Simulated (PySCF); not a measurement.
Isomers of C3H6F4Si.

All values: B3LYP/def2-SVPD (PySCF) at GFN2-xTB geometries, gas phase, one conformer each. Core orbitals are frozen in the response; Δα² is half the sum of the squared differences of the principal polarisabilities.

Task: Rank by HOMO–LUMO gap, highest first.
A. `[CH3:1][CH2:2][Si@@H:3]([F:4])[C:5]([F:6])([F:7])[F:8]` with C1–C2–Si3–F4 64°
B. `[F:1][CH2:2][CH2:3][SiH2:4][C:5]([F:6])([F:7])[F:8]` with F1–C2–C3–Si4 50°, C2–C3–Si4–C5 175°
C. `[C@@](F)(C)(C(F)(F)F)[SiH3]`
D. `[F:1][C@@H:2]([CH2:3][SiH3:4])[C:5]([F:6])([F:7])[F:8]` with F1–C2–C3–Si4 -57°
E. `[CH3:1][Si@H:2]([F:3])[CH2:4][C:5]([F:6])([F:7])[F:8]` with C1–Si2–C4–C5 -71°

Result: E (9.26 eV), D (9.09 eV), B (8.92 eV), C (8.71 eV), A (8.55 eV).

Task: Rank by dipole moment, lowest first.
A. `[CH3:1][Si@H:2]([F:3])[CH2:4][C:5]([F:6])([F:7])[F:8]` with C1–Si2–C4–C5 -71°
B. `[CH3:1][CH2:2][Si@@H:3]([F:4])[C:5]([F:6])([F:7])[F:8]` with C1–C2–Si3–F4 64°
C. `[F:1][CH2:2][CH2:3][SiH2:4][C:5]([F:6])([F:7])[F:8]` with F1–C2–C3–Si4 50°, C2–C3–Si4–C5 175°
D. `[F:1][CH2:2][SiH2:3][CH2:4][C:5]([F:6])([F:7])[F:8]` with F1–C2–Si3–C4 -58°, C2–Si3–C4–C5 -179°

Result: A (1.29 D), D (2.50 D), C (2.74 D), B (3.42 D).

All values together:

| SMILES | μ (D) | HOMO (eV) | LUMO (eV) | α (Å³) | Δα (Å³) |
| --- | --- | --- | --- | --- | --- |
| F[C@@H](C[SiH3])C(F)(F)F | 2.41 | -9.18 | -0.08 | 10.05 | 2.47 |
| C[C@@](F)([SiH3])C(F)(F)F | 2.64 | -8.87 | -0.16 | 9.93 | 1.41 |
| FCC[SiH2]C(F)(F)F | 2.74 | -9.06 | -0.14 | 9.99 | 2.20 |
| FC[SiH2]CC(F)(F)F | 2.50 | -8.70 | 0.03 | 9.90 | 2.13 |
| C[Si@H](F)CC(F)(F)F | 1.29 | -9.22 | 0.04 | 9.45 | 1.59 |
| CC[Si@@H](F)C(F)(F)F | 3.42 | -8.98 | -0.43 | 9.60 | 2.37 |

Conformers: `[F:1][C@@H:2]([CH2:3][SiH3:4])[C:5]([F:6])([F:7])[F:8]` with F1–C2–C3–Si4 -57°; `[F:1][CH2:2][CH2:3][SiH2:4][C:5]([F:6])([F:7])[F:8]` with F1–C2–C3–Si4 50°, C2–C3–Si4–C5 175°; `[F:1][CH2:2][SiH2:3][CH2:4][C:5]([F:6])([F:7])[F:8]` with F1–C2–Si3–C4 -58°, C2–Si3–C4–C5 -179°; `[CH3:1][Si@H:2]([F:3])[CH2:4][C:5]([F:6])([F:7])[F:8]` with C1–Si2–C4–C5 -71°; `[CH3:1][CH2:2][Si@@H:3]([F:4])[C:5]([F:6])([F:7])[F:8]` with C1–C2–Si3–F4 64°.

Run times: 6 timed runs behind this (TDDFT B3LYP/def2-SVPD; inputs of 14 atoms) took 83 to 94 s of wall time each (median 89 s), on one thread of Arm Neoverse N1. The hosts were shared, so the times are rough.
